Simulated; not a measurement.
A made-up structure of C2H5OSi (charge +1), singlet:

```json
{"atom": "C1", "x (Å)": "-1.3881", "y (Å)": "-0.2006", "z (Å)": "0.5924"}
{"atom": "C2", "x (Å)": "-1.2335", "y (Å)": "0.8384", "z (Å)": "-0.0118"}
{"atom": "Si3", "x (Å)": "0.8385", "y (Å)": "0.0332", "z (Å)": "0.1541"}
{"atom": "O4", "x (Å)": "1.1652", "y (Å)": "-0.4611", "z (Å)": "-1.3248"}
{"atom": "H5", "x (Å)": "-1.6086", "y (Å)": "-1.1054", "z (Å)": "1.1268"}
{"atom": "H6", "x (Å)": "-1.0063", "y (Å)": "-0.4350", "z (Å)": "1.5530"}
{"atom": "H7", "x (Å)": "1.2780", "y (Å)": "1.4140", "z (Å)": "0.3769"}
{"atom": "H8", "x (Å)": "0.9753", "y (Å)": "-0.9157", "z (Å)": "1.2716"}
{"atom": "H9", "x (Å)": "1.2009", "y (Å)": "-1.3704", "z (Å)": "-1.6328"}
```

It is relaxed with PBE-D4/def2-SVP and then PBE0-D4/def2-TZVP. Atoms count as bonded within 1.22 times the sum of their covalent radii (H–H: 0.88 Å). The end point is not checked to be a true minimum.

Task: Does its bonding change? (A judgement: the text doesn't fix the answer.)

Result: By the calculation: Yes. Formed: C2–O4; broken: none.

Where it ends: The first stage lowers the energy by 4.38 eV in 33 steps. It ends as C₂H₅OSi ([CH2][C]1[OH][SiH2]1), total charge +1:
```xyz
9
angstrom
C -1.5661 -0.4899 0.7335
C -0.3291 -0.1780 0.4605
Si 1.3774 0.3487 0.3707
O 0.3503 -0.4382 -0.8930
H -2.2194 -0.9879 0.0251
H -1.9585 -0.2382 1.7129
H 1.7212 1.7150 -0.0385
H 2.4161 -0.5589 0.8756
H 0.4296 -1.3752 -1.1414
```

Labels in which every atom is bracketed show which atoms are joined, not bond orders.

For scale, one of the runs: PBE0-D4/def2-TZVP relaxation, 160 basis functions, launched by `dft run in.yaml --threads 2 --pin off --events-out ev --progress --plain --max-ram 4352MiB`. Hardware: 2 CPU threads of an Arm Neoverse V2, shared host. Wall time about 36 s.
